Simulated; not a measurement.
Program: an electronic-structure code. Geometries: PBE0-D4/def2-TZVP. ΔE: electronic, gas phase. CCSD(T)/CBS is the MP2 limit (def2-TZVPP, def2-QZVPP) plus CCSD(T) − MP2 in def2-TZVPP, frozen cores. DFT in def2-TZVPP. B3LYP here is the variant with VWN-RPA as its local correlation; programs differ in this. For Br outer-core shells are correlated without core-valence functions, which leaves a few kJ/mol of doubt a bond. Scalar relativity is left out up to krypton. Each species was taken in one conformer, which may not be the lowest.

Consider the cleavage of the Si–B bond: `C[SiH2]BBr` + `[CH3][AlH][OH]` → `[CH3][AlH][O][SiH2]C` + `BBr`.

| level | ΔE (kJ/mol) | difference from CCSD(T)/CBS |
| --- | --- | --- |
| PBE-D4 | -105.6 | 23.0 |
| r2SCAN-D4 | -124.9 | 3.7 |
| PBE0-D4 | -115.8 | 12.8 |
| B3LYP-D4 | -131.2 | -2.6 |
| ωB97M-V | -131.3 | -2.7 |
| r2SCAN | -124.5 | 4.1 |
| PBE0 | -115.7 | 12.9 |
| HF/def2-TZVPP | -159.7 | -31.1 |
| MP2/def2-TZVPP | -135.3 | -6.7 |
| SCS-MP2/def2-TZVPP | -139.8 | -11.2 |
| CCSD/def2-TZVPP | -133.5 | -4.9 |
| CCSD(T)/def2-TZVPP | -129.4 | -0.8 |
| SCS-MP2/def2-QZVPP | -140.1 | -11.5 |
| HF/CBS(def2) | -162.5 | -33.9 |
| MP2/CBS(def2) | -134.5 | -5.9 |
| CCSD/CBS(def2) | -132.8 | -4.2 |
| CCSD(T)/CBS | -128.6 | 0 |

Largest T1 diagnostic among the species: 0.011.

In def2-TZVPP, CCSD(T) changes the Hartree–Fock value by +30.4 kJ/mol (the triples alone add +4.1 kJ/mol) and MP2 changes it by +24.5 kJ/mol. From PBE to PBE0 (25 % exact exchange), in def2-TZVPP and without D4, ΔE moves by −10.2 kJ/mol.

CCSD(T)/CBS has its own doubt, a few kJ/mol and more with outer-core shells, so smaller differences from it don't rank the levels.

Wall-clock times of runs on species here (4 to 14 atoms): PBE-D4/def2-TZVPP single point (4 runs), 1.3 to 3.1 s each on 2 to 4 threads; r2SCAN-D4/def2-TZVPP single point (4 runs), 1.9 to 6.5 s each on 2 to 4 threads; MP2/def2-QZVPP single point (3 runs), 11 to 18 s each on 2 to 4 threads; PBE0-D4/def2-TZVP vibrational analysis (2 runs), 18 to 98 s each on 2 threads. They ran on AMD EPYC 9R45 or Intel Xeon at 2.6 GHz (where recorded). Some hosts were shared, and the program was a development build.
